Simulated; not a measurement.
Starting geometry of a relaxation: Hf(OH)3 (intended: SMILES [OH][Hf]([OH])[OH]), torsions set: O2-Hf1-O4-H5 = 0 deg, O4-Hf1-O2-H3 = -60 deg.

```xyz
7

Hf    -0.2091    -0.0919     0.1216
O      1.2747    -0.1713    -1.0018
H      2.1348     0.0836    -0.6460
O     -0.7128    -0.8846     1.7253
H     -0.1113    -1.5069     2.1498
O     -1.3314     1.1064    -0.7495
H     -1.0447     1.4648    -1.5993
```
Charge 0, spin multiplicity 2.

The numbers are results of PBE/def2-TZVP with def2 ECPs, unrestricted, not measurements.

After 18 energy evaluations the energy has fallen by 1.00 eV and the intended bonding is kept. The Hf–O–H angles open, and the non-bonded Hf1···H7 distance grows from 2.47 to 2.83 Å. The end point (C3h): minimum.

Final geometry:
```xyz
7

Hf    -0.0006     0.0000     0.0001
O      1.7429    -0.0330    -0.8554
H      2.6606    -0.3198    -0.9160
O     -0.3033    -1.0165     1.6273
H     -0.8543    -1.3226     2.3558
O     -1.4407     1.0501    -0.7722
H     -1.8045     1.6421    -1.4395
```

At the end point <S²> = 0.75. Spin–orbit coupling is left out, which matters for heavy atoms. The multiplicity was held at 2; other spin states were not compared, and one may lie lower. Bonds are judged by distance (1.2 times the sum of covalent radii, 1.32 for bridging hydrogen, 1.5 where pieces are held stiffly; atoms across a flat four-ring of two O, N, S or halogen bridges, and doubly bridged s-block atoms, are not joined).
